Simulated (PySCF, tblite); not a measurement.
Compound: C3H10OS2Si2.
Cartesian coordinates in Å at the GFN2-xTB level; atoms count from 1:
```
atom  x, y, z in Å
C1    -3.619    0.783   -1.009
C2    -2.812   -0.035   -0.060
S3    -3.471   -1.010    1.060
O4    -1.509    0.083   -0.187
Si5   -0.415   -0.741    0.751
C6     1.213   -0.084    0.052
S7     2.521   -0.953    0.977
Si8    4.239    0.060    0.187
H9    -3.360    1.836   -0.898
H10   -3.383    0.495   -2.033
H11   -4.679    0.641   -0.823
H12   -0.569   -0.362    2.151
H13   -0.553   -2.173    0.521
H14    1.347   -0.299   -1.005
H15    1.340    0.984    0.211
H16    5.364   -0.583    0.835
H17    4.106    1.475    0.521
H18    4.230   -0.111   -1.263
```

Method: PBE0/pcSseg-1 in PySCF (dipole) on a GFN2-xTB geometry, gas phase.

Take the most abundant isotopes and a rigid rotor. The values belong to one conformer with, in the numbering `[CH3:1][C:2](=[S:3])[O:4][SiH2:5][CH2:6][S:7][SiH3:8]`, C1–C2–O4–Si5 -179°, C2–O4–Si5–C6 -179°, O4–Si5–C6–S7 -179°, Si5–C6–S7–Si8 -175°.

(1) What are A, B and C (MHz)?

(2) What kind of rotor is it?

(3) What does the inertial defect say?

(4) Give the other two planar moments, Paa and Pbb, and the rms extents of the mass along the axes.

(5) Where do the levels up to J = 3 lie, in MHz?

(6) Which lines would a microwave search look for?

## Answers

(1) Ia = 148.56, Ib = 1525.77, Ic = 1655.06 u·Å²; 505379 MHz·u·Å²/I gives A = 3402, B = 331.2, C = 305.4 MHz.

(2) A near-prolate asymmetric top: κ = (2 × 331.2 − 3402 − 305.4)/(3402 − 305.4) = -0.98.

(3) Not planar: Δ = Ic − Ia − Ib = -19.26 u·Å². For a rigid frame Δ = −2 Σ m c², so Σ m c² = 9.63 u·Å² lies off the ab plane: 9.03 from hydrogen and 0.60 from heavier atoms. The atom farthest from that plane is 1.35 Å away.

(4) Paa = Σ m a² = (Ib + Ic − Ia)/2 = 1516.14 and Pbb = Σ m b² = (Ia + Ic − Ib)/2 = 138.93 u·Å². With the mass M = 181.97 u, the rms extents √(P/M) along a, b and c are 2.89, 0.87, 0.23 Å.

(5) Above 0(0,0):
J = 1: 1(0,1) 637, 1(1,1) 3707, 1(1,0) 3733
J = 2: 2(0,2) 1910, 2(1,2) 4955, 2(1,1) 5032, 2(2,1) 14244, 2(2,0) 14245
J = 3: 3(0,3) 3819, 3(1,3) 6825, 3(1,2) 6981, 3(2,2) 16154, 3(2,1) 16155, 3(3,1) 31573, 3(3,0) 31573

(6) The dipole components are |μa| = 1.08 D, |μb| = 3.50 D, |μc| = 0.02 D. Intensities carry the squares of the components, which stand as 0.09 : 1.00 : 0.00 (a : b : c). Some lines, for components of 0.1 D or more:

| type | branch | J(Ka,Kc) | MHz | lower level (cm⁻¹) |
| --- | --- | --- | --- | --- |
| a | R | 1(0,1) ← 0(0,0) | 637 | 0.000 |
| a | R | 2(1,2) ← 1(1,1) | 1247 | 0.124 |
| a | R | 2(0,2) ← 1(0,1) | 1273 | 0.021 |
| a | R | 2(1,1) ← 1(1,0) | 1299 | 0.125 |
| a | R | 3(1,3) ← 2(1,2) | 1871 | 0.165 |
| a | R | 3(0,3) ← 2(0,2) | 1909 | 0.064 |
| a | R | 3(2,2) ← 2(2,1) | 1910 | 0.475 |
| a | R | 3(2,1) ← 2(2,0) | 1910 | 0.475 |
| a | R | 3(1,2) ← 2(1,1) | 1948 | 0.168 |
| b | Q | 1(1,0) ← 1(0,1) | 3097 | 0.021 |
| b | Q | 2(1,1) ← 2(0,2) | 3123 | 0.064 |
| b | Q | 3(1,2) ← 3(0,3) | 3162 | 0.127 |
| b | R | 1(1,1) ← 0(0,0) | 3707 | 0.000 |
| b | R | 2(1,2) ← 1(0,1) | 4318 | 0.021 |
| b | R | 3(1,3) ← 2(0,2) | 4916 | 0.064 |
| b | Q | 3(2,1) ← 3(1,2) | 9174 | 0.233 |
| b | Q | 2(2,0) ← 2(1,1) | 9212 | 0.168 |
| b | Q | 2(2,1) ← 2(1,2) | 9290 | 0.165 |
| b | Q | 3(2,2) ← 3(1,3) | 9329 | 0.228 |
| b | R | 2(2,1) ← 1(1,0) | 10511 | 0.125 |
| b | R | 2(2,0) ← 1(1,1) | 10537 | 0.124 |
| b | R | 3(2,2) ← 2(1,1) | 11122 | 0.168 |
| b | R | 3(2,1) ← 2(1,2) | 11200 | 0.165 |
| b | Q | 3(3,0) ← 3(2,1) | 15418 | 0.539 |
| b | Q | 3(3,1) ← 3(2,2) | 15418 | 0.539 |
| b | R | 3(3,1) ← 2(2,0) | 17328 | 0.475 |
| b | R | 3(3,0) ← 2(2,1) | 17328 | 0.475 |

Its GFN2-xTB frequencies are all real (lowest 21 cm⁻¹). No vibrational averaging or centrifugal distortion is included, and the geometry carries the error of its method. A rigid rotor knows nothing of internal rotation, which can split or shift real lines.

Wall time with 18 atoms in the input: PBE0/pcSseg-1 NMR shielding in PySCF, 97 s, on one thread of Arm Neoverse N1. The hosts were shared, so the times are rough.
